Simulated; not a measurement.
Consider the ligand exchange at the Sn–S bond: `[OH][SnH2][SH]` + `CNC` → `C[N](C)[SnH2][OH]` + H₂S.

Calculated with an electronic-structure code (gas phase, PBE0-D4/def2-TZVP geometries, no zero-point term in ΔE). CCSD(T)/CBS is the MP2 limit (def2-TZVPP, def2-QZVPP) plus CCSD(T) − MP2 in def2-TZVPP, frozen cores. This one scheme is used for every species. Functionals use def2-TZVPP. B3LYP here is the variant with VWN-RPA as its local correlation; programs differ in this. Elements past krypton have def2 core potentials. For Sn outer-core shells are correlated without core-valence functions, which leaves a few kJ/mol of doubt a bond. One conformer a species, not always the lowest.

`[OH][SnH2][SH]`:

Cartesian coordinates in Å:
```
O -0.376 -0.627 1.571
Sn 0.645 -0.070 -0.011
S -0.828 1.105 -1.494
H -0.924 0.077 1.925
H 1.852 1.050 0.431
H 1.187 -1.544 -0.656
H -1.556 0.008 -1.765
```

`CNC`:

```xyz
10

C     0.697    0.725   -0.670
N    -0.209    0.520    0.436
C    -0.762   -0.814    0.467
H     1.131    1.725   -0.617
H     0.145    0.654   -1.612
H     1.522   -0.008   -0.717
H     0.264    0.716    1.308
H    -1.393   -0.967   -0.414
H    -1.393   -0.936    1.349
H    -0.002   -1.615    0.470
```

`C[N](C)[SnH2][OH]`:

```xyz
14

C     1.270   -1.065    0.466
N     0.364   -0.019    0.067
C     0.479    1.168    0.879
Sn   -1.429   -0.473   -0.733
O    -1.816    1.040   -1.928
H     1.127   -1.397    1.508
H     2.310   -0.722    0.378
H     1.162   -1.941   -0.181
H     0.265    0.990    1.946
H     1.498    1.573    0.817
H    -0.200    1.947    0.523
H    -1.205   -1.931   -1.593
H    -2.762   -0.430    0.332
H    -1.063    1.259   -2.482
```

H₂S:

Cartesian coordinates in Å:
```
S 0.099 0.422 -0.443
H 0.380 -0.884 -0.324
H -0.479 0.463 0.767
```

```
             level  ΔE (kcal/mol)  difference from CCSD(T)/CBS
         r2SCAN-D4           18.1                          2.3
           PBE0-D4           18.6                          2.8
           ωB97X-V           16.9                          1.1
           ωB97M-V           17.3                          1.5
            B2PLYP           17.6                          1.8
               PBE           19.2                          3.4
            r2SCAN           18.5                          2.7
              PBE0           19.7                          3.9
             B3LYP           19.1                          3.3
     HF/def2-TZVPP           20.3                          4.5
    MP2/def2-TZVPP           15.4                         -0.4
SCS-MP2/def2-TZVPP           15.5                         -0.3
CCSD(T)/def2-TZVPP           15.3                         -0.5
    MP2/def2-QZVPP           15.6                         -0.2
     MP2/CBS(def2)           15.8                          0.0
    CCSD/CBS(def2)           16.3                          0.5
       CCSD(T)/CBS           15.8                            0
```

Largest T1 diagnostic among the species: 0.013.

The D4 term adds −1.9 kcal/mol with B3LYP and −1.1 kcal/mol with PBE0; it sums over pairs of atoms, weighted by their polarisabilities, and B3LYP, whose exchange is more repulsive, gets the larger term. In def2-TZVPP, CCSD(T) changes the Hartree–Fock value by −4.9 kcal/mol (the triples alone add −0.5 kcal/mol) and MP2 changes it by −4.9 kcal/mol.

CCSD(T)/CBS has its own doubt, a few kJ/mol and more with outer-core shells, so smaller differences from it don't rank the levels.

Wall-clock times of runs on species here (3 to 14 atoms): PBE0-D4/def2-TZVPP single point (4 runs), 0.25 to 2 s each on 2 threads, plus one NVIDIA H100 GPU for one of the runs; wB97X-V/def2-TZVPP single point (4 runs), 0.45 to 5.5 s each on 2 threads, plus one NVIDIA H100 GPU for one of the runs; B97M-V/def2-TZVPP single point (3 runs), 0.55 to 5.5 s each on 2 threads; CCSD(T)/def2-QZVPP single point, 8 s on 2 threads; PBE0-D4/def2-TZVP relaxation (4 runs), 0.6 to 57 s each on 2 threads, plus one NVIDIA H100 GPU for one of the runs; PBE0-D4/def2-TZVP vibrational analysis (3 runs), 2.9 to 67 s each on 2 threads. They ran on AMD EPYC 7R13 or AMD EPYC 9B14 (where recorded). Some hosts and some GPUs were shared, so the times are rough. The program was a development build.
